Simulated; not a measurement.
Consider the formal loss of a carbene: `C[CH](S)[Zn][F]` → `[CH2]` (triplet) + `[F][Zn][CH2]S`.

Isolated molecules relaxed with PBE0-D4/def2-TZVP; ΔE leaves out vibrations. CBS: MP2 limit from def2 TZ/QZ plus the TZ coupled-cluster correction, frozen cores. This one scheme is used for every species. Functionals use def2-TZVPP. B3LYP here is the variant with VWN-RPA as its local correlation; programs differ in this. Triplets are unrestricted, without spin–orbit coupling. Scalar relativity is left out up to krypton. Each species was taken in one conformer, which may not be the lowest.

Is it downhill or uphill in electronic energy at CCSD(T)/CBS, and by how much? (An estimate is asked.)

Computed: Uphill: ΔE = +4.45 eV.

What do these levels give: PBE-D4, r2SCAN-D4, PBE0-D4, ωB97X-V, ωB97M-V, PBE, PBE0, B3LYP, MP2/def2-TZVPP, CCSD/def2-TZVPP, SCS-MP2/def2-QZVPP, HF/CBS(def2)? (An estimate is asked.)

The program gave: PBE-D4 4.52, r2SCAN-D4 4.22, PBE0-D4 4.41, ωB97X-V 4.54, ωB97M-V 4.46, PBE 4.44, PBE0 4.35, B3LYP 4.24, MP2/def2-TZVPP 4.48, CCSD/def2-TZVPP 4.20, SCS-MP2/def2-QZVPP 4.55, HF/CBS(def2) 2.84 eV.

Largest T1 diagnostic among the species: 0.016.

From PBE to PBE0 (25 % exact exchange), in def2-TZVPP and without D4, ΔE moves by −0.10 eV. In def2-TZVPP, CCSD(T) changes the Hartree–Fock value by +1.49 eV (the triples alone add +0.13 eV) and MP2 changes it by +1.64 eV.

Wall times of runs on species here (3 to 7 atoms): CCSD(T)/def2-TZVPP single point, 1 s on 2 threads; PBE0-D4/def2-TZVP vibrational analysis (2 runs), 1.9 to 78 s each on 2 to 4 threads. The processor was AMD EPYC 7R13 (where recorded). Some hosts were shared with other jobs. The program was a development build.
